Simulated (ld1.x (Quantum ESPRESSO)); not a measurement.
## An odd input for ld1.x (Quantum ESPRESSO) 7.5 (Np (Z = 93))

Command:

```bash
ld1.x < Np.in > Np.out
```

Input:

```
&input
   title='Np', zed=93., rel=1, dft='XALPHA', iswitch=3,
   config='[Rn] 5f4 6d1 7s0.5 7p0',
   nld=4, rlderiv=4.45, eminld=-3.0, emaxld=5.0, deld=0.02
 /
 &inputp
   pseudotype=2, tm=.true., lloc=1,
   nlcc=.true., new_core_ps=.true., rcore=0.70,
   file_pseudopw='Np.UPF', file_wfcaegen='ae.wfc', file_wfcncgen='nc.wfc', file_beta='beta', file_chi='chi'
 /
4
7S  1  0   0.50   0.00  3.25  3.25  0.0
6D  3  2   1.00   0.00  4.10  4.10  0.0
5F  4  3   4.00   0.00  1.05  1.05  0.0
7P  2  1   0.00   0.00  3.60  3.60  0.0
 &test
   configts(1)='5f4 6d1 7s0.5 7p0'
 /
```

This is an input that runs to its end, with one change: functional typed as XALPHA. The unchanged file is no sound one. Note: ghost state, extra bound levels that the all-electron valence spectrum of the same l lacks: s at -8.9 eV. A true bound ghost makes a file unfit for plane-wave use.

How does the run end?

The program refuses the input: "set_dft_from_name: XALPHA: unrecognized dft".

```
Program LD1 v.7.5

 %%%%%%%%%%%%%%%%%%%%%%%%%%%%%%%%%%%%%%%%%%%%%%%%%%%%%%%%%%%%%%%%%%%%%%%%%%%%%%
     Error in routine set_dft_from_name (1):
     XALPHA: unrecognized dft
 %%%%%%%%%%%%%%%%%%%%%%%%%%%%%%%%%%%%%%%%%%%%%%%%%%%%%%%%%%%%%%%%%%%%%%%%%%%%%%

     stopping ...
```
